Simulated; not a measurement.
Values are calculated unless marked as measured or tabulated.
Species: Ag12+. Configuration: [Ar] 3d10 4s2 4p3 4d2 (not the ground configuration). Code: a radial shooting solver on a logarithmic mesh with Libxc functionals. Model: scalar-relativistic Kohn-Sham, exchange-only r2SCAN, spin-polarised, spherical densities, finite nucleus; open shells are filled with parallel spins first (spin-orbit coupling, left out, can overturn this in heavy ions); meta-GGA in the generalised Kohn-Sham scheme; Fermi nuclear charge, rms radius 4.5454 fm.

Unscreened Slater integrals over Kohn-Sham orbitals (hartree). They are taken over the spin-up orbitals.

\begin{tabular}{lr}
integral & value \\ \hline
F0(4d,4d) & 0.94471 \\
F2(4d,4d) & 0.49060 \\
F4(4d,4d) & 0.33273 \\
F0(4d,4p) & 0.97943 \\
F2(4d,4p) & 0.51101 \\
G1(4d,4p) & 0.64802 \\
G3(4d,4p) & 0.40958 \\
F0(4d,4s) & 0.99972 \\
G2(4d,4s) & 0.50299 \\
F0(4d,3d) & 1.2326 \\
F2(4d,3d) & 0.30680 \\
F4(4d,3d) & 0.14612 \\
G0(4d,3d) & 0.10390 \\
G2(4d,3d) & 0.12313 \\
G4(4d,3d) & 0.094471 \\
F0(4p,4p) & 1.0200 \\
F2(4p,4p) & 0.54297 \\
F0(4p,4s) & 1.0433 \\
G1(4p,4s) & 0.71646 \\
F0(4p,3d) & 1.3012 \\
F2(4p,3d) & 0.33846 \\
G1(4p,3d) & 0.11099 \\
G3(4p,3d) & 0.10922 \\
F0(4s,4s) & 1.0689 \\
F0(4s,3d) & 1.3483 \\
G2(4s,3d) & 0.11834 \\
F0(3d,3d) & 2.6531 \\
F2(3d,3d) & 1.3240 \\
F4(3d,3d) & 0.84523 \\
\end{tabular}

Derived for the open shells (J is the average intra-shell exchange parameter used in DFT+U). 4p: J = F2/5 = 0.1086 hartree. 4d: Racah B = F2/49 - 5 F4/441 = 0.006240 hartree, C = 35 F4/441 = 0.02641 hartree, C/B = 4.23, F4/F2 = 0.678, J = (F2 + F4)/14 = 0.05881 hartree.

Cost: the run behind this took 0.21 s of wall time on one thread of Arm Neoverse N1. The host was shared with other jobs, which can slow a run.
